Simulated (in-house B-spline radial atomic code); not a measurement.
**PBE hybrid excitations of neutral radon**

Method: PBE hybrid with 0.6 exact exchange. Computed with an all-electron radial atomic-structure program (B-spline basis): linear response of the closed shell [Xe] 4f14 5d10 6s2 6p6 with the functional's adiabatic kernel; scalar-relativistic (spin-free one-electron X2C), finite nucleus, no spin-orbit coupling, no double excitations, S, P, D and F terms only; shells from n = 4 respond. Only terms of natural parity with L up to 3 were computed.

Spin-orbit coupling is strong here, so these LS terms don't match observed levels.

Command:
```bash
python run_td.py task.json out
```
Settings (radii: box in bohr, nucleus in fm):
```
Z                        86
electrons                86
configuration            [Xe] 4f14 5d10 6s2 6p6
hamiltonian              x2c
method                   pbeh
box_radius               75
exact_exchange_fraction  0.6
rms_radius               5.6915
intervals                76
```

Cost of the run: 13 s on 1 thread of Arm Neoverse N1, on a shared host.

The lowest states, in the order of their Tamm-Dancoff energies; the method's threshold (minus the highest occupied level) is 10.664 eV. Labels give the largest channel, * marks a mixed state, and oscillator strengths are full-response dipole values. Semilocal kernels can invert the small singlet-triplet splittings of Rydberg terms. Energies in eV:

| state | full response | Tamm-Dancoff | oscillator strength |
| --- | --- | --- | --- |
| 6p → 7s 3P | 7.915 | 7.938 | - |
| 6p → 7s 1P | 8.231 | 8.239 | 0.501 |
| 6p → 7p 3S | 9.207 | 9.217 | - |
| 6p → 7p 3D | 9.404 | 9.410 | - |
| 6p → 7p 1D | 9.454 | 9.457 | - |
| 6p → 6d 3P | 9.538 | 9.561 | - |
| 6p → 7p 1S | ? | ? | - |
| 6p → 6d 3F | 9.631 | 9.671 | - |
| 6p → 6d 1F | 9.849 | 9.853 | - |
| 6p → 8s 3P | 9.884 | 9.885 | - |
| 6p → 8s 1P | 9.898 | 9.899 | 0.00545 |
| 6p → 6d 1P | 10.015 | 10.027 | 0.306 |
| 6p → 8p 3S | 10.110 | 10.112 | - |
| 6p → 8p 3D | 10.144 | 10.145 | - |
| 6p → 8p 1D | 10.154 | 10.154 | - |
| 6p → 8p 1S | 10.191 | 10.197 | - |
| 6p → 7d 3P | ? | ? | - |
| 6p → 7d 3F | 10.217 | 10.222 | - |

(1) Where does 6p → 7d 3P lie?

(2) Where does 6p → 7p 1S lie?

(3) How large is the singlet-triplet splitting of 6p → 7s (P terms) in Tamm-Dancoff?

(4) What polarisabilities and dispersion coefficient does the method give?

Answers

(1) At 10.202 eV in full response, 10.205 eV in Tamm-Dancoff.

(2) At 9.601 eV in full response, 9.620 eV in Tamm-Dancoff.

(3) 0.3 eV, from the unrounded values.

(4) Dipole 32.56 bohr³, quadrupole 257.6 bohr⁵, C6 397.5 hartree·bohr⁶ for two such species. Recommended dipole value: 35 ± 2 bohr³ (Schwerdtfeger and Nagle, table of static dipole polarizabilities (2023 update)), which includes relativity and correlation.
